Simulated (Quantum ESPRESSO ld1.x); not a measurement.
Problem. The aim is neutral francium in [Rn] 7s1. What will ld1.x (Quantum ESPRESSO 7.5) do with this input?

```
 &input
    zed=87.0,
    iswitch=1,
    rel=1,
    lsd=1,
    dft='SLA-VWN',
    config='[Rn] 7s1',
    tr2=1e-25,
    prefix='ld1',
    max_out_wfc=37,
    file_charge='ld1.rho',
 /
```

Solution. Usable despite the warning. The threshold lies below the rounding noise, so the cycle runs to its limit and warns, but the energy differs from the sound run by less than 1e-5 hartree.

Output (excerpt):

```
     Program LD1 v.7.5 starts

     Message from routine scf:
     warning: convergence not achieved
     --------------------------- All-electron run ----------------------------

     scalar relativistic calculation

     atomic number is 87.00
     dft =SLA-VWN   lsd =1 sic =0 latt =0  beta=0.20 tr2=1.0E-25
     Exchange-correlation= SLA-VWN
                           (   1   2   0   0   0   0   0)
     mesh =2135 r(mesh) = 100.09221 a.u. xmin = -8.00 dx = 0.00800
     1 Ry =  13.60569312 eV, c = 137.03599908

     n l     nl                  e(Ry)          e(Ha)          e(eV)
     1 0     1S 1( 1.00)     -7448.5808     -3724.2904   -101343.1050
     2 0     2S 1( 1.00)     -1362.7128      -681.3564    -18540.6524
     2 1     2P 1( 3.00)     -1151.8464      -575.9232    -15671.6687
     3 0     3S 1( 1.00)      -336.1115      -168.0558     -4573.0301
     3 1     3P 1( 3.00)      -276.7184      -138.3592     -3764.9457
     4 0     4S 1( 1.00)       -81.2531       -40.6265     -1105.5044
     4 1     4P 1( 3.00)       -61.8183       -30.9091      -841.0802
     3 2     3D 1( 5.00)      -220.7793      -110.3896     -3003.8553
     5 0     5S 1( 1.00)       -16.3087        -8.1543      -221.8910
     5 1     5P 1( 3.00)       -10.5494        -5.2747      -143.5317
     4 2     4D 1( 5.00)       -40.7999       -20.3999      -555.1107
     6 0     6S 1( 1.00)        -2.1075        -1.0538       -28.6741
     5 2     5D 1( 5.00)        -4.2387        -2.1194       -57.6705
     4 3     4F 1( 7.00)       -17.9670        -8.9835      -244.4532
     6 1     6P 1( 3.00)        -0.9071        -0.4536       -12.3421
     7 0     7S 1( 1.00)        -0.1837        -0.0918        -2.4993
     1 0     1S 2( 1.00)     -7448.5806     -3724.2903   -101343.1014
     2 0     2S 2( 1.00)     -1362.7127      -681.3563    -18540.6504
     2 1     2P 2( 3.00)     -1151.8463      -575.9231    -15671.6670
     3 0     3S 2( 1.00)      -336.1114      -168.0557     -4573.0282
     3 1     3P 2( 3.00)      -276.7183      -138.3591     -3764.9438
     4 0     4S 2( 1.00)       -81.2529       -40.6264     -1105.5015
     4 1     4P 2( 3.00)       -61.8180       -30.9090      -841.0770
     3 2     3D 2( 5.00)      -220.7792      -110.3896     -3003.8535
     5 0     5S 2( 1.00)       -16.3082        -8.1541      -221.8840
     5 1     5P 2( 3.00)       -10.5487        -5.2744      -143.5224
     4 2     4D 2( 5.00)       -40.7996       -20.3998      -555.1072
     6 0     6S 2( 1.00)        -2.1054        -1.0527       -28.6455
     5 2     5D 2( 5.00)        -4.2377        -2.1188       -57.6562
     4 3     4F 2( 7.00)       -17.9667        -8.9834      -244.4496
     6 1     6P 2( 3.00)        -0.9008        -0.4504       -12.2565
     7 0     7S 2( 0.00)        -0.1511        -0.0755        -2.0557

     final scf error:  2.7E-18 reached in 201 iterations

     Etot =  -48492.269682 Ry,  -24246.134841 Ha, -659770.940132 eV
     Total magnetization:    1.00 Bohr mag.

     Ekin =   55862.116350 Ry,   27931.058175 Ha,  760042.812265 eV
     Encl = -121873.071820 Ry,  -60936.535910 Ha,-1658167.615134 eV
     Eh   =   18349.665793 Ry,    9174.832897 Ha,  249659.921691 eV
     Exc  =    -830.980006 Ry,    -415.490003 Ha,  -11306.058954 eV
```

Run on one thread of a shared host, so times are rough (Intel(R) Xeon(R) Processor @ 2.60GHz): 1.7 s of CPU time, 1.8 s wall, 201 iterations on 2135 mesh points.
